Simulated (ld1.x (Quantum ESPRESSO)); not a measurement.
Values are calculated unless marked as measured or tabulated.
# Hardness and transferability of assorted potentials

Generated with ld1.x 7.5 (TM, RRKJ, ultrasoft, PAW), atompaw 4.2 or ONCVPSP 4.0.1. The cutoff is in Ry: for ld1.x and atompaw files where the sum of valence levels is converged to 10 mRy in a Bessel basis, for ONCV files where the hardest occupied wave has 1 mHa per electron of residual kinetic energy. The error is the largest all-electron minus pseudo excitation energy over each file’s own test configurations (ionisations up to +4, promotions, holes and added fractions of an electron), all of which were solved. The labels leave out finer settings (local radius, basis sizes, second energies), which also bear on the numbers. Spin-polarised tests are not counted. The rows are a selection from randomly drawn settings: files with unsolved tests, undetermined cutoffs or missed reference levels are left out.

| element | potential | cutoff (Ry) | largest error (meV) | bound ghosts |
| --- | --- | --- | --- | --- |
| O | ultrasoft, PBE, non-relativistic, rc 0.90/1.82/1.96 (spd), local smoothed, core correction no, reference 2s2 2p4 | 21 | -2576 | none |
| O | TM, PBEsol, scalar-relativistic, rc 0.70/1.65 (sp), local smoothed, core correction yes, reference 2s2 2p4 | 80 | +3020 | none |
| Tl | TM, PBE, fully relativistic, rc 2.20/2.75/2.05/2.10 (spdf), local smoothed, core correction yes, reference 5d10 6s2 6p1 | 50 | -149 | none |
| Np | TM semilocal, LDA (PZ), scalar-relativistic, rc 3.52/3.30/2.95/1.70 (spdf), local f, core correction no, reference 5f4 6d1 7s2 7p0 | 90 | +422 | none |
| Pu | ultrasoft, revPBE, scalar-relativistic, rc 2.30/2.55/3.50/2.05 (spdf), local smoothed, core correction yes, reference 5f6 6s2 6p6 6d0 7s2 7p0 | 35 | -191 | none |
| Lr | TM, PBE, scalar-relativistic, rc 2.70/2.05/3.30/1.40 (spdf), local s, core correction no, reference 5f14 6p6 6d0 7s2 7p0 | 160 | -788 | none |

Q: Fill in the row for Sr: PAW, LDA (PZ), scalar-relativistic, rc 1.90/2.40/3.90 (spd), local smoothed, core correction yes, reference 4s2 4p6 4d0 5s2 5p0.

A: cutoff 15 Ry, largest error -7.4 meV, bound ghosts: none.

Q: Fill in the row for N: TM, revPBE, non-relativistic, rc 0.65/1.70/1.75 (spd), local p, core correction yes, reference 2s2 2p3.

A: cutoff 160 Ry, largest error +1504 meV, bound ghosts: none.

Run times: 8 timed runs behind this took 0.74 to 5.2 s of wall time each (median 2.7 s), on one thread (processor not recorded).
